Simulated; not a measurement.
Results of a calculation; reference values are marked as such.
Lr3+, 100 electrons, occupied as [Rn] 5f14.

Code: a radial shooting solver on a logarithmic mesh with Libxc functionals. Model: scalar-relativistic Kohn-Sham, PBE, spin-unpolarised, spherical densities, point nucleus.

Energy parts (hartree):
part                       energy
total                 -37547.7230
kinetic                47049.7321
electron-nucleus      -97640.6848
Hartree                13625.3606
exchange-correlation    -582.1309

Orbitals (lengths in bohr, moments of r in powers of bohr):
| orbital | occ. | eigenvalue (hartree) | <r^2> | <1/r> |
|---|---|---|---|---|
| 1s | 2 | -5673.250 | 0.0001855 | 154.8 |
| 2s | 2 | -1110.781 | 0.002731 | 36.47 |
| 2p | 6 | -876.5678 | 0.002641 | 27.99 |
| 3s | 2 | -290.8023 | 0.01760 | 13.22 |
| 3p | 6 | -227.5025 | 0.02000 | 10.90 |
| 3d | 10 | -182.7362 | 0.01686 | 9.951 |
| 4s | 2 | -79.44507 | 0.07943 | 5.788 |
| 4p | 6 | -58.91633 | 0.09657 | 4.888 |
| 4d | 10 | -41.85206 | 0.1042 | 4.401 |
| 4f | 14 | -24.93242 | 0.09723 | 4.059 |
| 5s | 2 | -19.31307 | 0.3191 | 2.694 |
| 5p | 6 | -12.68388 | 0.4183 | 2.259 |
| 5d | 10 | -6.75716 | 0.5597 | 1.903 |
| 5f | 14 | -1.38000 | 1.167 | 1.352 |
| 6s | 2 | -3.56349 | 1.524 | 1.142 |
| 6p | 6 | -2.03497 | 2.478 | 0.8691 |

The highest occupied level is 5f at -37.552 eV. For comparison, the ionisation energy in NIST's Atomic Spectra Database is 43.6 eV (semi-empirical). In exact Kohn-Sham theory the highest level is minus the ionisation energy, but local and semilocal functionals leave it too shallow, through self-interaction and a potential that decays too fast; potentials with the right tail come closer.

Beside tabulated values, note that scalar-relativistic runs lack spin-orbit coupling.

The calculation behind this needed 0.22 s of wall time on one thread (processor not recorded).
